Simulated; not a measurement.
Pb I, 82 electrons, occupied as [Hg] 7s2 (not the ground configuration).

Method: non-relativistic Kohn-Sham, PBE, spin-polarised, spherical densities, point nucleus; relativity is left out, which matters for an element this heavy; computed with a radial shooting solver on a logarithmic mesh with Libxc functionals.

Energy parts (eV):
part                       energy
total                  -531367.33
kinetic                 531244.29
electron-nucleus      -1263955.48
Hartree                 211210.69
exchange-correlation     -9866.83

Orbitals (lengths in bohr, moments of r in powers of bohr):
orbital  occ.  eigenvalue (eV)      <r^2>      <r>
1s          2        -79002.61  0.0004552  0.01846
2s          2        -13316.00   0.007058  0.07762
2p          6        -12823.21   0.005201  0.06555
3s          2        -3179.337    0.04340   0.1952
3p          6        -2944.888    0.03987   0.1858
3d         10        -2507.338    0.03057   0.1619
4s          2        -708.9318     0.2049   0.4267
4p          6        -606.0182     0.2090   0.4294
4d         10        -416.0477     0.2166   0.4337
4f         14        -158.7531     0.2351   0.4441
5s          2        -121.3609      1.009   0.9494
5p          6         -86.9057      1.170    1.019
5d         10         -31.3212      1.869    1.271
6s          2         -14.8736      6.821    2.462
7s          2          -2.4548      47.09    6.507

The highest occupied level is 7s at -2.455 eV. The density falls to 0.001 e/bohr^3 at r = 5.93 bohr. Virial ratio -V/T = 2.00023. The electron density at the nucleus is 3.963e+05 e/bohr^3. Summed over all electrons, <r^2> = 143.4 bohr^2, which gives a Langevin (diamagnetic) susceptibility term of -114 x 10^-6 cm^3/mol.

Time and hardware: the run behind this needed 0.32 s of wall time on one thread (processor not recorded).
